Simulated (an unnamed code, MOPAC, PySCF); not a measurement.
CpTi(C7H7) (troticene), neutral singlet in the gas phase. The multiplicity was assumed; other spin states weren't computed.

Z-matrix (Å, degrees):
```
Ti
C 1 2.2000
H 2 1.0933 1 130.55
C 2 1.4284 3 115.48 1 -86.32
H 4 1.0934 2 115.43 3 0.25
C 4 1.4277 5 115.44 2 -172.23
H 6 1.0935 4 115.42 5 0.12
C 6 1.4281 7 115.42 4 -172.10
H 8 1.0934 6 115.46 7 -0.31
C 2 1.4285 3 115.48 4 172.59
H 10 1.0934 2 115.42 3 -0.25
C 10 1.4278 11 115.44 2 172.23
H 12 1.0935 10 115.42 11 -0.18
C 12 1.4280 13 115.41 10 172.04
H 14 1.0934 12 115.46 13 0.31
C 1 2.3175 2 151.68 3 41.13
H 16 1.0905 1 120.21 2 110.42
C 16 1.4242 17 125.98 1 -89.05
H 18 1.0905 16 125.99 17 0.02
C 18 1.4242 19 126.00 16 -178.08
H 20 1.0905 18 125.99 19 -0.07
C 16 1.4243 17 125.99 18 178.10
H 22 1.0905 16 125.99 17 0.01
C 22 1.4242 23 125.98 16 178.12
H 24 1.0905 22 125.98 23 0.00
```
Charge 0, spin multiplicity 1.

All levels are single points at this geometry (r2SCAN-D4/def2-SVP); Pople sets use spherical d functions. Orbital energies aren't observables, and empty levels follow the basis.

```csv
level,HOMO (eV),LUMO (eV),gap (eV),dipole (D),"vertical IE, Delta-SCF (eV)"
B3LYP-D3(BJ)/def2-TZVP in the unnamed code,-5.10,-1.71,3.39,1.48,6.75
PBE-D3(BJ)/def2-TZVP in the unnamed code,-4.43,-2.75,1.68,1.49,6.80
PBE0-D3(BJ)/def2-TZVP in the unnamed code,-5.29,-1.45,3.84,1.50,–
r2SCAN-D4/def2-TZVP in the unnamed code,-4.49,-2.56,1.93,1.58,–
HF/STO-3G in PySCF,-4.08,7.47,11.55,3.30,–
PM6 in MOPAC,-8.21,-2.56,5.64,2.59,–
PM7 in MOPAC,-8.13,-1.20,6.93,1.44,–
```

The unnamed code is an electronic-structure program.
